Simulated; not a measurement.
Reaction (ligand exchange at a Ti–O bond): `CC1=CC(C(F)(F)F)=[O+][Ti-]([OH])([OH])([OH])[O]1` + HCl → `CC1=CC(C(F)(F)F)=[O+][Ti-]([OH])([OH])([Cl])[O]1` + H₂O

Calculated with an electronic-structure code (gas phase, PBE0-D4/def2-TZVP geometries, no zero-point term in ΔE). CCSD(T)/CBS is the MP2 limit (def2-TZVPP, def2-QZVPP) plus CCSD(T) − MP2 in def2-TZVPP, frozen cores. This one scheme is used for every species. DFT in def2-TZVPP. HSE06 is defined as in plane-wave codes. For Ti outer-core shells are correlated without core-valence functions, which leaves a few kJ/mol of doubt a bond. Scalar relativity is left out up to krypton. Each species was taken in one conformer, which may not be the lowest.

Task: Is it downhill or uphill in electronic energy at CCSD(T)/CBS, and by how much? (An estimate is asked.)

Result: Computed: Downhill: ΔE = -33.6 kJ/mol.

Task: What do these levels give: BLYP-D4, r2SCANh-D4, HSE06-D4, B2PLYP, BLYP, PBE0, r2SCAN0, CCSD/def2-SVP, SCS-MP2/def2-TZVPP, CCSD(T)/def2-TZVPP, HF/def2-QZVPP, SCS-MP2/def2-QZVPP? (An estimate is asked.)

Result: The calculation gave: BLYP-D4 -31.1, r2SCANh-D4 -34.4, HSE06-D4 -35.9, B2PLYP -32.4, BLYP -26.2, PBE0 -32.9, r2SCAN0 -33.6, CCSD/def2-SVP -15.9, SCS-MP2/def2-TZVPP -30.3, CCSD(T)/def2-TZVPP -30.1, HF/def2-QZVPP -25.3, SCS-MP2/def2-QZVPP -32.6 kJ/mol.

Largest T1 diagnostic among the species: 0.021, so the coupled-cluster value is less sure than usual.

At CCSD(T), def2-SVP lies +10.9 kJ/mol from the extrapolated value and def2-TZVPP +3.6 kJ/mol. Leaving LDA and LC-ωPBE aside and taking each functional with its dispersion term where it has one, the values, not all of them listed here, spread over 10.7 kJ/mol, from PBE-QIDH to CAM-B3LYP-D4.

Wall-clock times of runs on species here (2 to 21 atoms): PBE0-D4/def2-TZVP vibrational analysis (2 runs), 0.8 to 1.5 s each on 2 threads; CCSD(T)/def2-TZVPP single point (4 runs), 0.25 s to 1.9 min each on 2 to 11 threads, plus one NVIDIA H100 GPU for 2 of the runs. The processor was AMD EPYC 7R13 (where recorded). Some hosts were shared with other jobs. The program was a development build.
